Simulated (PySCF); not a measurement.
Ga(Cl)3(OH2) (Cl₃GaH₂O), SMILES O.[Cl][Ga]([Cl])[Cl] (of its parts, which are bonded in the computed structure), neutral, multiplicity 1.

Coordinates come from a B3LYP-D3(BJ)/def2-SVP optimisation. The structure was generated by enumeration; whether it is a known compound was not checked.

Two levels are set side by side: TDDFT-PBE/def2-SVPD (PySCF) and TDDFT-CAM-B3LYP/def2-SVPD (PySCF). Vertical, same geometry. The lowest singlet is HOMO→LUMO 99 % with PBE and HOMO→LUMO 77 %, HOMO→LUMO+1 18 % with the other functional; states are paired by order. Differences are taken from unrounded values.

| quantity | TDDFT-CAM-B3LYP |
|---|---|
| lowest singlet excitation (eV) | 6.43 |
| lowest triplet excitation (TDA) (eV) | 6.07 |
| first bright state (f over 0.05) (eV) | 6.78 |
| its oscillator strength | 0.06 |

Problem. What does TDDFT-PBE give, and how far is it from TDDFT-CAM-B3LYP? (Estimate from the structure and the level; the computed values follow.)

Solution. 
```tsv
quantity	TDDFT-PBE	TDDFT-PBE minus TDDFT-CAM-B3LYP
lowest singlet excitation (eV)	5.27	-1.17
lowest triplet excitation (TDA) (eV)	5.03	-1.04
first bright state (f over 0.05) (eV)	5.99	-0.79
its oscillator strength	0.07	0.01
```

Functionals without exact exchange tend to place singlet excitations lower, as here. Differences between two approximate levels are no errors against the true value.

Rough cost on one machine, each run with all the roots and properties that it gave: TDDFT-CAM-B3LYP against TDDFT-PBE about 7 times.
